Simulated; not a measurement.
Question: Species: Fr4+. Configuration: [Hg] 6p3. Calculated with a radial shooting solver on a logarithmic mesh with Libxc functionals: Dirac Kohn-Sham, OLYP, spin-unpolarised, spherical densities, finite nucleus; open shells fill j = l - 1/2 first; Fermi nuclear charge, rms radius 5.6951 fm.

Spin-orbit splittings of the eigenvalues, e(l+1/2) - e(l-1/2), with zeta = 2 splitting/(2l+1) and mean radii in bohr:

| shell | occ. | splitting (eV) | zeta (eV) | <r> j=l-1/2 | <r> j=l+1/2 |
|---|---|---|---|---|---|
| 2p | 6 | ? | ? | 0.05011 | 0.05966 |
| 3p | 6 | 660.1 | 440.0 | 0.1506 | 0.1679 |
| 3d | 10 | 137.7 | 55.10 | 0.1452 | 0.1504 |
| 4p | 6 | 167.2 | 111.5 | 0.3494 | 0.3848 |
| 4d | 10 | 31.16 | 12.47 | 0.3847 | 0.3956 |
| 4f | 14 | 7.659 | 2.188 | 0.3937 | 0.3994 |
| 5p | 6 | 35.99 | 23.99 | 0.7878 | 0.8697 |
| 5d | 10 | 5.060 | 2.024 | 1.008 | 1.039 |
| 6p | 3 | 6.011 | 4.008 | 1.875 | 2.071 |

Estimate the 2p splitting.

Answer: 2908 eV (zeta = 1939 eV).

Time and hardware: the run behind this took 0.22 s on one thread (processor not recorded).
